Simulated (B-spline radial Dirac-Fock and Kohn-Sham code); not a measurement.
# Core-level shifts of hassium with charge state

Level of theory: multi-electron Dirac-Fock with separately optimised hole states, Breit and Lamb-shift corrections added in first order; a radial finite-basis atomic code. Each ion is free and in its tabulated ground configuration. Electron correlation is not included.

Reference: Hs³⁴⁺, [Xe] 4f14 5d6, with L1 (2s) 35855.2 eV, L2 (2p1/2) 34797.5 eV, M2 (3p1/2) 9886.7 eV, N5 (4d5/2) 2377.8 eV, O1 (5s) 1633.2 eV, Kα1 (K-L3) 148041.0 eV, Kβ1 (K-M3) 166343.7 eV, Lα1 (L3-M5) 19419.0 eV. Shifts from it, in eV (a dash: the subshell is empty, belongs to an open shell averaged over j, or its hole state is left out as unreliable):

```tsv
ion	configuration	L1 (2s)	L2 (2p1/2)	M2 (3p1/2)	N5 (4d5/2)	O1 (5s)	Kα1	Kβ1	Lα1
Hs³⁵⁺	[Xe] 4f14 5d5	?	?	?	?	?	?	?	?
Hs³⁶⁺	[Xe] 4f14 5d4	+110.9	+111.3	+106.4	+97.2	+85.5	+0.61	+6.15	+4.94
Hs³⁷⁺	[Xe] 4f14 5d3	+167.4	+168.0	+160.6	+146.5	+128.8	+0.94	+9.41	+7.55
Hs³⁸⁺	[Xe] 4f14 5d2	+224.7	+225.5	+215.4	+196.3	+172.4	+1.30	+12.80	+10.25
Hs³⁹⁺	[Xe] 4f14 5d1	+282.7	+283.8	+270.9	+246.7	+216.4	+1.68	+16.31	+13.04
Hs⁶²⁺	[Kr] 4d10	+2427.5	+2428.8	+2373.0	+1961.1	–	+11.98	+104.51	+73.43
```

Task: Give the missing shifts for Hs³⁵⁺.

Result: L1 (2s) +55.1, L2 (2p1/2) +55.2, M2 (3p1/2) +52.9, N5 (4d5/2) +48.3, O1 (5s) +42.6, Kα1 +0.29, Kβ1 +3.02, Lα1 +2.43 (eV).

Over this range L1 (2s) moves by +2427.5 eV and Kα1 by +12.0 eV: a line is a difference of two levels that shift in the same direction.

Values without a named source are computed, but for edge energies of neutral atoms, which are taken from tables.
